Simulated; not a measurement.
Two structures of C₂H₃BF₂, singlet, reached by relaxing down either side of one saddle point (PBE0-D4/def2-TZVP). Energies are electronic, without zero-point energy. Program: an electronic-structure code. Basis: def2-TZVPP and def2-QZVPP. Cores are frozen in the correlated methods. Extrapolation: Hartree–Fock as exp(−7.88 √X), correlation as X^−2.97. First:

```csv
atom,x (Å),y (Å),z (Å)
B1,-0.4160,-1.4691,0.0427
H2,-1.0839,-1.2502,1.0037
F3,-0.9284,-1.4067,-1.1678
F4,0.8327,-1.8674,0.1610
C5,0.7238,1.3612,-0.4937
C6,0.0732,1.6330,0.4743
H7,1.3015,1.1160,-1.3546
H8,-0.5027,1.8832,1.3345
```

Second:

```xyz
8
angstrom
B 0.1158 -1.0862 -0.6420
H -0.2965 0.2175 1.7207
F 0.3262 -1.5491 -1.8627
F -0.0422 -1.9884 0.3133
C 0.0577 0.4275 -0.3482
C -0.1559 0.8926 0.8819
H 0.1942 1.1313 -1.1650
H -0.1993 1.9547 1.1020
```

Q: Which bonds change from the first to the second?

A: BHF₂ ([F][BH][F]) + C₂H₂ (C#C) → C₂H₃BF₂ ([CH2][CH][B]([F])[F]); bonds formed: B1–C5, H2–C6; bonds broken: B1–H2.

Q: Give the saddle point's structure and its height above each. (Judge from chemistry; the value comes from the calculation.)

A: The calculation gives: 127.4 kJ/mol above the first and 325.9 kJ/mol above the second (CCSD(T) at an estimated basis limit (MP2 extrapolated from triple and quadruple zeta, plus CCSD(T) − MP2 in triple zeta)).
```
atom    x (Å)    y (Å)    z (Å)
  B1  -0.1427  -0.7833  -0.0823
  H2  -0.8444  -0.5401   0.9388
  F3  -0.9402  -1.1573  -1.1296
  F4   0.8818  -1.6329   0.2357
  C5   0.5702   0.7720  -0.4920
  C6  -0.1267   0.9651   0.5052
  H7   1.2323   0.9578  -1.3109
  H8  -0.6301   1.4187   1.3351
```

No T1 diagnostic of these runs exceeds 0.016. The restricted Hartree–Fock reference is unstable towards an unrestricted one at one or more of these structures. The start structure is not quite a true minimum (one mode of 27i cm⁻¹).

Labels in which every atom is bracketed show which atoms are joined, not bond orders.

For scale, one of the runs: CCSD(T)/def2-TZVPP, 197 basis functions, launched by `dft run in.yaml --threads 4 --pin off --events-out ev --progress --plain --max-ram 9574MiB`. The run took 51 s on 4 CPU threads of an Arm Neoverse V2 (shared host), with 2.6 GiB of host memory at its peak.
